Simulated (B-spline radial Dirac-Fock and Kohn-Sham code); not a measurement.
EELS cross sections of the No O3 (5p3/2) edge

System: atomic nobelium, configuration [Rn] 5f14 7s2. These are calculated numbers from a B-spline atomic structure program; the model is the first Born approximation with generalised oscillator strengths from a Dirac-Hartree-Slater potential (longitudinal and transverse terms; continuum final states only, so no white lines or fine structure). The edge is taken at 286.4 eV (orbital energy of the model).

Input file task.json (cfg lists n, l and occupation; rrms is the nuclear radius in fm):

```json
{"items": [{
  "Z": 102,
  "q": 0,
  "cfg": [[1, 0, 2], [2, 0, 2], [2, 1, 6], [3, 0, 2], [3, 1, 6], [3, 2, 10], [4, 0, 2], [4, 1, 6], [4, 2, 10], [4, 3, 14], [5, 0, 2], [5, 1, 6], [5, 2, 10], [5, 3, 14], [6, 0, 2], [6, 1, 6], [7, 0, 2]],
  "A": 259,
  "rrms": 5.8989,
  "do": "eels",
  "beams": [[60, 20], [80, 10], [80, 50], [80, 100], [100, 5], [100, 10], [120, 5], [200, 5], [200, 20], [300, 5], [300, 10], [300, 20], [300, 50], [300, 100]]
}]}
```

Run with: `python xray2_run.py task.json out`

Generalised oscillator strength df/dE of the whole subshell in 10⁻³ per eV, against momentum transfer:

```tsv
q (1/a₀)	6 eV above	30 eV above	40 eV above	150 eV above
0.0400	2.78	2.40	2.31	1.63
0.0527	2.78	2.41	2.31	1.63
0.0695	2.78	2.41	2.31	1.63
0.0916	2.78	2.41	2.31	1.63
0.121	2.79	2.42	2.31	1.63
0.159	2.80	2.43	2.32	1.63
0.210	2.81	2.44	2.33	1.64
0.277	2.84	2.47	2.36	1.64
0.365	2.88	2.52	2.40	1.64
0.481	2.96	2.60	2.47	1.65
0.634	3.10	2.75	2.59	1.67
0.836	3.34	3.01	2.81	1.71
1.10	3.74	3.46	3.20	1.82
1.45	4.37	4.22	3.89	2.08
1.91	5.20	5.34	4.95	2.73
2.52	5.78	6.51	6.18	4.16
3.33	5.09	6.57	6.47	6.40
4.39	2.88	4.49	4.62	7.57
5.78	1.08	1.95	2.07	5.27
7.62	0.407	0.687	0.734	2.16
10.0	0.0491	0.102	0.113	0.461
13.2	0.00391	0.00436	0.00464	0.0319
17.5	0.00181	0.00246	0.00259	0.00507
23.0	0.000564	0.000788	0.000830	0.00150
30.3	5.30e-05	0.000143	0.000156	0.000241
40.0	1.91e-05	3.33e-05	3.58e-05	5.06e-05
```

As q goes to zero the values tend to the optical oscillator strength. At 150 eV above the edge the largest value on this grid is at q = 4.39 per a₀; a free electron at rest would take up the loss of 436 eV at q = 5.66 per a₀, where the Bethe ridge forms once the loss is well above the edge energy.
